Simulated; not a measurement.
Reactions of CH₆AlGaO (`[OH][GaH][CH2][AlH2]`).

Isolated molecules relaxed with PBE0-D4/def2-TZVP; ΔE leaves out vibrations. CCSD(T)/CBS is the MP2 limit (def2-TZVPP, def2-QZVPP) plus CCSD(T) − MP2 in def2-TZVPP, frozen cores. This one scheme is used for every species. DFT in def2-TZVPP. Elements past krypton have def2 core potentials. For Ga, Sn outer-core shells are correlated without core-valence functions, which leaves a few kJ/mol of doubt a bond. Scalar relativity is left out up to krypton. Each species was taken in one conformer, which may not be the lowest. Close contacts that the SMILES don't draw, and that count in the energies: H···Al 1.95 Å in `BN([SiH3])[CH2][AlH2]`.

| reaction | r2SCAN-D4 (kJ/mol) | PBE0-D4 (kJ/mol) | HF/CBS(def2) (kJ/mol) | CCSD/CBS(def2) (kJ/mol) | CCSD(T)/CBS(def2) (kJ/mol) |
| --- | --- | --- | --- | --- | --- |
| `[OH][GaH][CH2][AlH2]` + HCl → `[OH][GaH][Cl]` + `[CH3][AlH2]` | -117 | -114 | -140 | -110 | -107 |
| `[OH][GaH][CH2][AlH2]` + `[CH3][SnH3]` → `[CH3][SnH2][CH2][AlH2]` + `[OH][GaH2]` | 19 | 19 | 19 | 16 | 15 |
| `[OH][GaH][CH2][AlH2]` + `BN[SiH3]` → `BN([SiH3])[CH2][AlH2]` + `[OH][GaH2]` | 78 | 74 | 91 | 87 | 84 |
| `[OH][GaH][CH2][AlH2]` + CH₃OH → `CO[CH2][GaH][OH]` + `[AlH3]` | 122 | 121 | 114 | 126 | 126 |

Largest T1 diagnostic: 0.015, for `[OH][GaH2]`.

Wall times of runs on species here (2 to 14 atoms): PBE0-D4/def2-TZVPP single point (12 runs), 0.2 to 5.5 s each; PBE0-D4/def2-TZVP vibrational analysis (8 runs), 1.5 to 75 s each. They ran on 2 to 4 threads of various Arm Neoverse processors (where recorded). Some hosts were shared, and the program was a development build.
